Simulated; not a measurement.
Ag(CO)(SiH3) (CH₃AgOSi), relaxed as a singlet with RKS PBE0-D4/def2-SVP, starting from the GFN1-xTB geometry. Force threshold 0.02 eV/Å.

In the def2 sets Ag takes a core potential; there is no spin–orbit coupling.

Start:

```
atom   x (Å)   y (Å)   z (Å)
 Ag1  -0.795  -0.025   0.967
  C2  -1.027  -1.723   2.043
  O3  -0.250  -2.123   2.767
 Si4   0.307   0.791  -1.010
  H5  -0.080   2.126  -1.470
  H6   0.082   0.030  -2.242
  H7   1.763   0.925  -1.055
```

**Question.** Estimate the energy that the relaxation releases and the steps that it takes.

**Answer.** 13.7 kcal/mol, in 19 steps; 28 s on 4 threads of Arm Neoverse V2 on a shared host. The force fell under the threshold at step 16, but the optimiser went on. No frequencies were taken in this run, so the end may be a saddle point.

**Question.** Does the start keep its bonding?

**Answer.** By distances, no bond broke or formed. The bond that changes most is Ag1–C2, from 2.02 to 2.13 Å (atoms count from 1).

**Question.** Predict the relaxed structure.

**Answer.** 
Cartesian coordinates in Å:
```
Ag -0.218 -0.485 0.693
C -0.725 -1.676 2.382
O -0.985 -2.308 3.276
Si 0.373 0.867 -1.232
H -0.270 2.227 -1.229
H -0.023 0.246 -2.543
H 1.849 1.129 -1.348
```
Bond lengths: 1 × Ag–C 2.13 Å; 1 × C–O 1.13 Å; 1 × Ag–Si 2.43 Å; 3 × H–Si 1.50 Å.
